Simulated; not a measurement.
## Nudged elastic band run: H$_{5}$O$_{4}$Sn

Input:

```yaml
crystal:
  periodic: [false, false, false]
  atoms:
    - { symbol: Sn, position_ang: [-0.639316, 0.892822, -0.068608] }
    - { symbol: H, position_ang: [0.858755, -0.75726, 3.119178] }
    - { symbol: O, position_ang: [1.331703, 0.590189, 0.136594] }
    - { symbol: H, position_ang: [1.428446, -0.005264, 0.924296] }
    - { symbol: O, position_ang: [-1.255279, 0.258403, -1.884111] }
    - { symbol: H, position_ang: [-0.726348, 0.631909, -2.606327] }
    - { symbol: O, position_ang: [-1.449226, -0.587319, 1.081721] }
    - { symbol: H, position_ang: [-2.087528, -1.119457, 0.581621] }
    - { symbol: O, position_ang: [0.932148, -1.140137, 2.234156] }
    - { symbol: H, position_ang: [-5.6e-05, -1.213486, 1.92578] }
magnetization:
  spin_polarized: true
  initial_magnetization: 1
basis:
  gaussian: { orbitals: def2-SVP }
hamiltonian:
  xc: b3lyp
  dispersion: d4
neb:
  order_check: false
  images: 9
  f_tol: 0.05
  max_iterations: 60
  final_atoms:
    - { symbol: Sn, position_ang: [0.21747863, -0.67016408, 0.3051014] }
    - { symbol: H, position_ang: [0.32180353, 0.28275018, 3.2789244] }
    - { symbol: O, position_ang: [1.32116665, -0.38947596, -1.39182219] }
    - { symbol: H, position_ang: [2.11780026, -0.94203626, -1.39502087] }
    - { symbol: O, position_ang: [-0.53414466, 1.20392488, 0.55638264] }
    - { symbol: H, position_ang: [-1.04815338, 1.52381076, -0.19814637] }
    - { symbol: O, position_ang: [-1.49520116, -1.58920762, -0.22619259] }
    - { symbol: H, position_ang: [-1.35017972, -2.5144816, -0.47197835] }
    - { symbol: O, position_ang: [-0.41831584, -0.06330866, 2.75887546] }
    - { symbol: H, position_ang: [-0.73895531, 0.70858836, 2.22817647] }
  initial_path:
    images:
      - { positions_ang: [[-0.639316, 0.892822, -0.068608], [0.858755, -0.75726, 3.119178], [1.331703, 0.590189, 0.136594], [1.428446, -0.005264, 0.924296], [-1.255279, 0.258403, -1.884111], [-0.726348, 0.631909, -2.606327], [-1.449226, -0.587319, 1.081721], [-2.087528, -1.119457, 0.581621], [0.932148, -1.140137, 2.234156], [-5.6e-05, -1.213486, 1.92578]] }
      - { positions_ang: [[-0.50724543, 0.70819239, -0.05611654], [0.67449986, -0.58892103, 2.89109831], [1.4443763, 0.46198322, -0.00681331], [1.58725659, -0.20523275, 0.61375983], [-1.18119798, 0.5107521, -1.66494787], [-0.94725598, 0.75913558, -2.29236379], [-1.33197451, -0.80449328, 0.74482743], [-1.93930253, -1.3150985, 0.50046017], [0.72221321, -0.8801134, 2.44441323], [-0.12807054, -1.09580433, 2.26998254]] }
      - { positions_ang: [[-0.37517485, 0.52356278, -0.04362508], [0.49024472, -0.42058205, 2.66301861], [1.5570496, 0.33377744, -0.15022061], [1.74606719, -0.4052015, 0.30322367], [-1.10711696, 0.7631012, -1.44578474], [-1.16816397, 0.88636216, -1.97840058], [-1.21472303, -1.02166756, 0.40793386], [-1.79107706, -1.51074, 0.41929934], [0.51227843, -0.6200898, 2.65467046], [-0.25608507, -0.97812267, 2.61418508]] }
      - { positions_ang: [[-0.24310428, 0.33893318, -0.03113362], [0.30598958, -0.25224308, 2.43493892], [1.6697229, 0.20557166, -0.29362792], [1.90487778, -0.60517025, -0.0073125], [-1.03303594, 1.0154503, -1.22662162], [-1.38907195, 1.01358874, -1.66443738], [-1.09747154, -1.23884184, 0.07104029], [-1.64285159, -1.70638151, 0.33813851], [0.30234364, -0.3600662, 2.86492769], [-0.38409961, -0.860441, 2.95838762]] }
      - { positions_ang: [[-0.1110337, 0.15430357, -0.01864217], [0.12173444, -0.0839041, 2.20685923], [1.7823962, 0.07736588, -0.43703522], [2.06368838, -0.805139, -0.31784867], [-0.95895492, 1.2677994, -1.00745849], [-1.60997993, 1.14081532, -1.35047417], [-0.98022005, -1.45601612, -0.26585328], [-1.49462612, -1.90202301, 0.25697768], [0.09240886, -0.1000426, 3.07518493], [-0.51211414, -0.74275934, 3.30259017]] }
      - { positions_ang: [[0.02103687, -0.03032604, -0.00615071], [-0.0625207, 0.08443487, 1.97877953], [1.89506949, -0.05083989, -0.58044253], [2.22249897, -1.00510775, -0.62838484], [-0.8848739, 1.5201485, -0.78829536], [-1.83088791, 1.2680419, -1.03651096], [-0.86296857, -1.6731904, -0.60274685], [-1.34640065, -2.09766451, 0.17581684], [-0.11752593, 0.159981, 3.28544216], [-0.64012868, -0.62507767, 3.64679271]] }
      - { positions_ang: [[0.06032522, -0.15829365, 0.05609971], [0.01434415, 0.12409793, 2.23880851], [1.78028893, -0.11856711, -0.74271846], [2.20155923, -0.99249345, -0.78171204], [-0.81472805, 1.45690378, -0.51935976], [-1.67434101, 1.31919567, -0.86883804], [-0.98941509, -1.65639385, -0.527436], [-1.34715647, -2.18102793, 0.04625781], [-0.17768391, 0.11532307, 3.18012882], [-0.65989401, -0.35834447, 3.36306946]] }
      - { positions_ang: [[0.09961357, -0.28626126, 0.11835013], [0.09120899, 0.16376099, 2.49883748], [1.66550836, -0.18629432, -0.90499439], [2.18061949, -0.97987915, -0.93503925], [-0.7445822, 1.39365905, -0.25042416], [-1.5177941, 1.37034944, -0.70116512], [-1.11586161, -1.63959729, -0.45212515], [-1.34791228, -2.26439135, -0.08330123], [-0.23784189, 0.07066514, 3.07481548], [-0.67965933, -0.09161126, 3.07934621]] }
      - { positions_ang: [[0.13890192, -0.41422886, 0.18060055], [0.16807384, 0.20342405, 2.75886646], [1.55072779, -0.25402153, -1.06727033], [2.15967974, -0.96726485, -1.08836646], [-0.67443636, 1.33041433, 0.01851144], [-1.36124719, 1.42150322, -0.5334922], [-1.24230812, -1.62280073, -0.37681429], [-1.34866809, -2.34775477, -0.21286027], [-0.29799987, 0.0260072, 2.96950214], [-0.69942466, 0.17512195, 2.79562296]] }
      - { positions_ang: [[0.17819027, -0.54219647, 0.24285098], [0.24493868, 0.24308712, 3.01889543], [1.43594722, -0.32174875, -1.22954626], [2.13874, -0.95465056, -1.24169367], [-0.60429051, 1.2671696, 0.28744704], [-1.20470029, 1.47265699, -0.36581929], [-1.36875464, -1.60600418, -0.30150344], [-1.34942391, -2.43111818, -0.34241931], [-0.35815786, -0.01865073, 2.8641888], [-0.71918998, 0.44185516, 2.51189971]] }
      - { positions_ang: [[0.21747863, -0.67016408, 0.3051014], [0.32180353, 0.28275018, 3.2789244], [1.32116665, -0.38947596, -1.39182219], [2.11780026, -0.94203626, -1.39502087], [-0.53414466, 1.20392488, 0.55638264], [-1.04815338, 1.52381076, -0.19814637], [-1.49520116, -1.58920762, -0.22619259], [-1.35017972, -2.5144816, -0.47197835], [-0.41831584, -0.06330866, 2.75887546], [-0.73895531, 0.70858836, 2.22817647]] }
```

Command:

```bash
$ dft run input.yaml --threads 4 --pin off --max-ram 5120MiB --backend cpu --events-out ev --progress --plain --runs-dir out
```

Output, in part (warnings, iteration lines):

```
NEB end point (image 0): max|allowed force component| = 1.270e-2 eV/Å (the criterion of neb.relax_end_points is 1.000e-2)
NEB end point (image 10): max|allowed force component| = 1.787e-2 eV/Å (the criterion of neb.relax_end_points is 1.000e-2)
NEB iter   1: max|band force component| = 2.128e3 eV/Å  barrier→ = 254.9798 eV  barrier← = 254.8060 eV  Δτ_max = 0.2000 Å  (346 SCF iters)
NEB iter   2: max|band force component| = 7.037e2 eV/Å  barrier→ = 104.4153 eV  barrier← = 104.2415 eV  Δτ_max = 0.1998 Å  (325 SCF iters)
NEB iter   3: max|band force component| = 3.501e2 eV/Å  barrier→ = 64.0907 eV  barrier← = 63.9169 eV  Δτ_max = 0.1897 Å  (340 SCF iters)
NEB iter   4: max|band force component| = 1.956e2 eV/Å  barrier→ = 39.0449 eV  barrier← = 38.8711 eV  Δτ_max = 0.1868 Å  (350 SCF iters)
NEB iter   5: max|band force component| = 1.447e2 eV/Å  barrier→ = 27.7877 eV  barrier← = 27.6139 eV  Δτ_max = 0.2000 Å  (345 SCF iters)
NEB iter   6: max|band force component| = 1.425e2 eV/Å  barrier→ = 33.6836 eV  barrier← = 33.5098 eV  Δτ_max = 0.1024 Å  (359 SCF iters)
NEB iter   7: max|band force component| = 1.233e2 eV/Å  barrier→ = 28.0809 eV  barrier← = 27.9071 eV  Δτ_max = 0.0508 Å  (339 SCF iters)
NEB iter   8: max|band force component| = 8.309e1 eV/Å  barrier→ = 20.7770 eV  barrier← = 20.6032 eV  Δτ_max = 0.1025 Å  (329 SCF iters)
NEB iter   9: max|band force component| = 4.004e1 eV/Å  barrier→ = 10.9792 eV  barrier← = 10.8054 eV  Δτ_max = 0.2000 Å  (322 SCF iters)
NEB iter  10: max|band force component| = 1.416e1 eV/Å  barrier→ = 5.1837 eV  barrier← = 5.0099 eV  Δτ_max = 0.2000 Å  (329 SCF iters)
NEB iter  11: max|band force component| = 8.339e0 eV/Å  barrier→ = 3.7210 eV  barrier← = 3.5472 eV  Δτ_max = 0.1962 Å  (338 SCF iters)
NEB iter  12: max|band force component| = 7.449e0 eV/Å  barrier→ = 3.5401 eV  barrier← = 3.3663 eV  Δτ_max = 0.2000 Å  (323 SCF iters)
NEB iter  13: max|band force component| = 6.758e0 eV/Å  barrier→ = 2.2069 eV  barrier← = 2.0331 eV  Δτ_max = 0.1984 Å  (341 SCF iters)
NEB iter  14: max|band force component| = 5.282e0 eV/Å  barrier→ = 1.2680 eV  barrier← = 1.0942 eV  Δτ_max = 0.1984 Å  (346 SCF iters)
NEB iter  15: max|band force component| = 4.333e0 eV/Å  barrier→ = 1.4782 eV  barrier← = 1.3044 eV  Δτ_max = 0.1011 Å  (338 SCF iters)
NEB iter  16: max|band force component| = 2.540e0 eV/Å  barrier→ = 0.7531 eV  barrier← = 0.5793 eV  Δτ_max = 0.2000 Å  (313 SCF iters)
NEB iter  17: max|band force component| = 1.243e0 eV/Å  barrier→ = 0.5924 eV  barrier← = 0.4186 eV  Δτ_max = 0.2000 Å  (316 SCF iters)
NEB iter  18: max|band force component| = 1.797e0 eV/Å  barrier→ = 0.6527 eV  barrier← = 0.4789 eV  Δτ_max = 0.1015 Å  (312 SCF iters)
NEB iter  19: max|band force component| = 1.003e0 eV/Å  barrier→ = 0.5754 eV  barrier← = 0.4016 eV  Δτ_max = 0.1011 Å  (304 SCF iters)
NEB iter  20: max|band force component| = 2.415e-1 eV/Å  barrier→ = 0.5523 eV  barrier← = 0.3785 eV  CI = image 7  Δτ_max = 0.2000 Å  (306 SCF iters)
NEB iter  21: max|band force component| = 3.897e-1 eV/Å  barrier→ = 0.5339 eV  barrier← = 0.3601 eV  CI = image 7  Δτ_max = 0.1015 Å  (320 SCF iters)
NEB iter  22: max|band force component| = 3.790e-1 eV/Å  barrier→ = 0.5175 eV  barrier← = 0.3437 eV  CI = image 7  Δτ_max = 0.1000 Å  (308 SCF iters)
NEB iter  23: max|band force component| = 3.612e-1 eV/Å  barrier→ = 0.5142 eV  barrier← = 0.3404 eV  CI = image 7  Δτ_max = 0.1015 Å  (306 SCF iters)
NEB iter  24: max|band force component| = 1.584e-1 eV/Å  barrier→ = 0.5068 eV  barrier← = 0.3330 eV  CI = image 7  Δτ_max = 0.2000 Å  (304 SCF iters)
NEB iter  25: max|band force component| = 2.408e-1 eV/Å  barrier→ = 0.4864 eV  barrier← = 0.3126 eV  CI = image 7  Δτ_max = 0.1005 Å  (326 SCF iters)
NEB iter  26: max|band force component| = 2.619e-1 eV/Å  barrier→ = 0.4884 eV  barrier← = 0.3146 eV  CI = image 7  Δτ_max = 0.0504 Å  (307 SCF iters)
NEB iter  27: max|band force component| = 2.247e-1 eV/Å  barrier→ = 0.4779 eV  barrier← = 0.3041 eV  CI = image 7  Δτ_max = 0.0504 Å  (310 SCF iters)
NEB iter  28: max|band force component| = 1.728e-1 eV/Å  barrier→ = 0.4684 eV  barrier← = 0.2946 eV  CI = image 7  Δτ_max = 0.1018 Å  (306 SCF iters)
NEB iter  29: max|band force component| = 1.756e-1 eV/Å  barrier→ = 0.4505 eV  barrier← = 0.2767 eV  CI = image 7  Δτ_max = 0.1022 Å  (307 SCF iters)
NEB iter  30: max|band force component| = 1.707e-1 eV/Å  barrier→ = 0.4357 eV  barrier← = 0.2619 eV  CI = image 7  Δτ_max = 0.1003 Å  (304 SCF iters)
NEB iter  31: max|band force component| = 1.301e-1 eV/Å  barrier→ = 0.4234 eV  barrier← = 0.2496 eV  CI = image 7  Δτ_max = 0.1023 Å  (310 SCF iters)
NEB iter  32: max|band force component| = 1.714e-1 eV/Å  barrier→ = 0.4115 eV  barrier← = 0.2377 eV  CI = image 7  Δτ_max = 0.0505 Å  (306 SCF iters)
NEB iter  33: max|band force component| = 1.193e-1 eV/Å  barrier→ = 0.4164 eV  barrier← = 0.2426 eV  CI = image 7  Δτ_max = 0.0500 Å  (303 SCF iters)
NEB iter  34: max|band force component| = 1.208e-1 eV/Å  barrier→ = 0.4218 eV  barrier← = 0.2480 eV  CI = image 7  Δτ_max = 0.0250 Å  (304 SCF iters)
NEB iter  35: max|band force component| = 1.233e-1 eV/Å  barrier→ = 0.4189 eV  barrier← = 0.2451 eV  CI = image 7  Δτ_max = 0.0251 Å  (299 SCF iters)
NEB iter  36: max|band force component| = 1.281e-1 eV/Å  barrier→ = 0.4159 eV  barrier← = 0.2421 eV  CI = image 7  Δτ_max = 0.0500 Å  (313 SCF iters)
NEB iter  37: max|band force component| = 1.031e-1 eV/Å  barrier→ = 0.4203 eV  barrier← = 0.2465 eV  CI = image 7  Δτ_max = 0.0995 Å  (312 SCF iters)
NEB iter  38: max|band force component| = 1.363e-1 eV/Å  barrier→ = 0.4267 eV  barrier← = 0.2529 eV  CI = image 7  Δτ_max = 0.0500 Å  (307 SCF iters)
NEB iter  39: max|band force component| = 1.218e-1 eV/Å  barrier→ = 0.4220 eV  barrier← = 0.2482 eV  CI = image 7  Δτ_max = 0.0501 Å  (300 SCF iters)
NEB iter  40: max|band force component| = 1.048e-1 eV/Å  barrier→ = 0.4182 eV  barrier← = 0.2444 eV  CI = image 7  Δτ_max = 0.0501 Å  (301 SCF iters)
NEB iter  41: max|band force component| = 1.188e-1 eV/Å  barrier→ = 0.4229 eV  barrier← = 0.2491 eV  CI = image 7  Δτ_max = 0.0251 Å  (296 SCF iters)
NEB iter  42: max|band force component| = 1.527e-1 eV/Å  barrier→ = 0.4214 eV  barrier← = 0.2476 eV  CI = image 7  Δτ_max = 0.0503 Å  (290 SCF iters)
NEB iter  43: max|band force component| = 1.569e-1 eV/Å  barrier→ = 0.4167 eV  barrier← = 0.2429 eV  CI = image 7  Δτ_max = 0.1004 Å  (301 SCF iters)
NEB iter  44: max|band force component| = 9.057e-2 eV/Å  barrier→ = 0.4240 eV  barrier← = 0.2502 eV  CI = image 7  Δτ_max = 0.1915 Å  (301 SCF iters)
NEB iter  45: max|band force component| = 4.549e-1 eV/Å  barrier→ = 0.4212 eV  barrier← = 0.2474 eV  CI = image 7  Δτ_max = 0.0945 Å  (312 SCF iters)
NEB iter  46: max|band force component| = 1.893e-1 eV/Å  barrier→ = 0.4073 eV  barrier← = 0.2335 eV  CI = image 7  Δτ_max = 0.1836 Å  (307 SCF iters)
NEB iter  47: max|band force component| = 1.111e-1 eV/Å  barrier→ = 0.3831 eV  barrier← = 0.2093 eV  CI = image 7  Δτ_max = 0.1864 Å  (307 SCF iters)
NEB iter  48: max|band force component| = 1.604e-1 eV/Å  barrier→ = 0.3644 eV  barrier← = 0.1906 eV  CI = image 7  Δτ_max = 0.0942 Å  (314 SCF iters)
NEB iter  49: max|band force component| = 1.111e-1 eV/Å  barrier→ = 0.3531 eV  barrier← = 0.1793 eV  CI = image 7  Δτ_max = 0.0941 Å  (311 SCF iters)
NEB iter  50: max|band force component| = 1.205e-1 eV/Å  barrier→ = 0.3641 eV  barrier← = 0.1903 eV  CI = image 7  Δτ_max = 0.0474 Å  (309 SCF iters)
NEB iter  51: max|band force component| = 1.067e-1 eV/Å  barrier→ = 0.3693 eV  barrier← = 0.1955 eV  CI = image 7  Δτ_max = 0.0473 Å  (309 SCF iters)
NEB iter  52: max|band force component| = 1.018e-1 eV/Å  barrier→ = 0.3745 eV  barrier← = 0.2007 eV  CI = image 7  Δτ_max = 0.0472 Å  (308 SCF iters)
NEB iter  53: max|band force component| = 9.812e-2 eV/Å  barrier→ = 0.3791 eV  barrier← = 0.2053 eV  CI = image 7  Δτ_max = 0.0473 Å  (302 SCF iters)
NEB iter  54: max|band force component| = 1.104e-1 eV/Å  barrier→ = 0.3848 eV  barrier← = 0.2110 eV  CI = image 7  Δτ_max = 0.0476 Å  (313 SCF iters)
NEB iter  55: max|band force component| = 1.064e-1 eV/Å  barrier→ = 0.3876 eV  barrier← = 0.2138 eV  CI = image 7  Δτ_max = 0.0475 Å  (302 SCF iters)
NEB iter  56: max|band force component| = 1.171e-1 eV/Å  barrier→ = 0.3913 eV  barrier← = 0.2175 eV  CI = image 7  Δτ_max = 0.0958 Å  (302 SCF iters)
NEB iter  57: max|band force component| = 1.219e-1 eV/Å  barrier→ = 0.3970 eV  barrier← = 0.2232 eV  CI = image 7  Δτ_max = 0.0952 Å  (307 SCF iters)
NEB iter  58: max|band force component| = 1.343e-1 eV/Å  barrier→ = 0.4010 eV  barrier← = 0.2272 eV  CI = image 7  Δτ_max = 0.0473 Å  (303 SCF iters)
NEB iter  59: max|band force component| = 1.199e-1 eV/Å  barrier→ = 0.4008 eV  barrier← = 0.2270 eV  CI = image 7  Δτ_max = 0.0471 Å  (308 SCF iters)
NEB iter  60: max|band force component| = 1.028e-1 eV/Å  barrier→ = 0.4000 eV  barrier← = 0.2262 eV  CI = image 7  Δτ_max = 0.0472 Å  (305 SCF iters)
Error: NEB band did not converge after 60 iterations: max|band force component| = 1.03e-1 eV/Å (threshold 5.0e-2); raise `neb.max_iterations` in a new run, which can start from the last band evaluated (`neb.initial_path`, with `crystal.atoms` and `neb.final_atoms` set to its first and last images), …
```

The run ended unconverged. The band didn't meet its force threshold, so its energies are provisional: the largest band force was still 0.10 eV/Å, and over the last iterations the top stayed at 0.40 eV. Neighbouring images lie up to 2.1 Å apart, so the band is torn or far too coarse. Inner images lie below an end point, which means an intermediate or an end that isn't the lowest structure nearby.

Final band:

```csv
image,path coordinate (Å),energy (eV)
0,0.00,0.00
1,2.02,0.04
2,4.05,0.00
3,6.09,0.13
4,8.12,0.15
5,10.16,0.00
6,12.21,0.15
7,14.26,0.40
8,16.37,0.12
9,18.48,0.07
10,20.59,0.17
```

The run took 24 min on 4 threads of Arm Neoverse V1, with other jobs on the host, peak memory 0.37 GiB.
